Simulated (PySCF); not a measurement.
C4H10AsBFN.
Structure used (PBE0-D3(BJ)/def2-SVP), in Å, numbered top down from 1:
```xyz
18
C4H10AsBFN angstrom
F     -1.725   -1.405    1.278
C     -1.434   -0.111    0.888
C     -1.954    0.102   -0.521
C     -0.880   -0.581   -1.354
N      0.362   -0.228   -0.664
B      1.606   -0.133   -1.276
As     3.317    0.233   -0.236
C      0.073    0.045    0.742
H     -1.866    0.568    1.640
H     -1.989    1.181   -0.742
H     -2.961   -0.317   -0.651
H     -1.033   -1.674   -1.338
H     -0.848   -0.256   -2.402
H      1.691   -0.377   -2.458
H      2.772    1.335    0.667
H      3.885    1.208   -1.256
H      0.581   -0.662    1.418
H      0.396    1.063    1.017
```

Level: PBE0/def2-SVPD in PySCF, non-relativistic, on one gas-phase PBE0-D3(BJ)/def2-SVP geometry that isn't relaxed in the solvent. The solvent is an IEF-PCM continuum (van der Waals radii × 1.2). Only the electrostatic response of the medium enters. Spin–orbit coupling is left out although an atom past zinc is present.

Gas phase at PBE0/def2-SVPD: HOMO -6.86 eV, LUMO -0.31 eV, dipole 2.86 D.

Q: What does the continuum do to the energy, the frontier levels and the dipole at PBE0/def2-SVPD in chloroform and dimethylsulfoxide?

A: 
```json
{"solvent": "chloroform", "ε": "4.711", "E(solvent) − E(gas) (kcal/mol)": "-3.06", "polarisation term (kcal/mol)": "-3.49", "distortion of the solute (kcal/mol)": "0.43", "HOMO (eV)": "-6.86", "LUMO (eV)": "-0.25", "dipole (D)": "3.57"}
{"solvent": "dimethylsulfoxide", "ε": "46.83", "E(solvent) − E(gas) (kcal/mol)": "-4.29", "polarisation term (kcal/mol)": "-5.19", "distortion of the solute (kcal/mol)": "0.90", "HOMO (eV)": "-6.88", "LUMO (eV)": "-0.25", "dipole (D)": "3.90"}
```

Polarisation term: ½ Σ q·V over the induced surface charges. Distortion: the rise of the solute's own energy as its density leaves the gas-phase optimum. From chloroform to dimethylsulfoxide the lowering changes by a factor 1.40, Onsager's factor (ε − 1)/(2ε + 1) by 1.36 and ε itself by 9.9.

Q: Which radius a makes the point-dipole formula ΔE = −[(ε − 1)/(2ε + 1)]·μ²/a³ give the value in dimethylsulfoxide, with the gas-phase dipole?

A: μ = 1.125 au and |ΔE| = 0.00683 Eh give a = 2.37 Å; the farthest nucleus lies 4.18 Å from the centroid of the nuclei, so such a sphere wouldn't even hold the nuclei. The formula assumes a rigid point dipole at the centre of a sphere.

Q: Give the dipole vector in the frame of the coordinates (D, pointing from negative to positive charge), gas and dimethylsulfoxide.

A: Gas (-2.33, 1.64, -0.29), solvent (-3.11, 2.34, -0.24). Its length changes by +36 % and its direction by 3°.

Q: How does the static polarisability (PBE0/def2-SVPD, frozen core, with the continuum's full static response) change?

A: 
```
           medium  isotropic (au)  principal values (au)  ⟨r²⟩ of the electrons (bohr²)
              gas           103.0      82.7, 96.8, 129.5                         1979.8
       chloroform           130.7    107.5, 125.2, 159.5                         1980.3
dimethylsulfoxide           145.3    123.4, 140.5, 172.1                         1980.5
```

The isotropic value in dimethylsulfoxide is 1.41 times the gas-phase one; no cavity-field correction is applied. ⟨r²⟩ is taken about the centre of nuclear charge.

Timing: 3 timed runs behind this (TDDFT PBE0/def2-SVPD; inputs of 18 atoms) took 87 s to 1.9 min of wall time each, on one thread (processor not recorded).
